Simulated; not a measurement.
Basis sets compared for cis-[Cr(NCS)2(acac)2]- (C₁₂H₁₄CrN₂O₄S₂⁻). Total charge -1; quartet. Geometry PBE-D4/def2-SVP. The program on 4 threads of AMD EPYC 7R13 on a shared host and a share (37 GiB) of an NVIDIA H100 80GB HBM3; times are rough, and most runs start from earlier orbitals.

```xyz
35

C     1.889    2.507    1.964
C    -2.846    1.371    1.922
C     2.374   -0.746   -0.174
C     3.510   -0.867   -1.172
C     2.454   -1.430    1.060
C     1.430   -1.413    2.036
C     1.595   -2.220    3.308
C    -1.496    1.684   -1.762
C    -1.764    2.907   -2.617
C    -2.223    0.493   -1.999
C    -2.015   -0.709   -1.286
C    -2.818   -1.943   -1.648
Cr   -0.137    0.564    0.567
N     1.033    1.856    1.438
N    -1.756    1.087    1.518
O     1.405   -0.007   -0.549
O     0.338   -0.761    1.954
O    -0.602    1.842   -0.868
O    -1.187   -0.867   -0.328
S     3.046    3.397    2.671
S    -4.322    1.750    2.478
H     4.277   -1.603   -0.865
H     3.100   -1.146   -2.164
H     3.989    0.127   -1.291
H     3.350   -2.033    1.260
H     2.507   -2.848    3.306
H     0.701   -2.859    3.456
H     1.635   -1.523    4.170
H    -2.473    2.709   -3.443
H    -2.173    3.711   -1.970
H    -0.806    3.285   -3.028
H    -2.972    0.495   -2.803
H    -3.433   -1.806   -2.557
H    -3.482   -2.199   -0.797
H    -2.130   -2.802   -1.788
```

Single mean-field runs in def2-TZVP are fitted with def2-universal-jkfit. No other spin state of charge -1 was run. Another isomer (quartet) lies 0.09 eV lower at PBE0-D4/def2-TZVP; other spin states weren't run for this one.

```csv
level,functions,energy (Eh),HOMO (eV),LUMO (eV),wall time
PBE-D4/def2-SVP,389,-2714.6989,-1.15,0.27,5.5 s
PBE0-D4/def2-SVP,389,-2714.7836,-2.65,1.17,7 s
```

Problem. Estimate the rows for PBE-D4/def2-TZVP (with forces), PBE0-D4/def2-TZVP.

Solution. 
```csv
level,functions,energy (Eh),HOMO (eV),LUMO (eV),wall time
PBE-D4/def2-TZVP (with forces),761,-2716.1028,-1.35,0.06,9.5 s
PBE0-D4/def2-TZVP,761,-2716.1776,-2.85,1.01,6 s
```
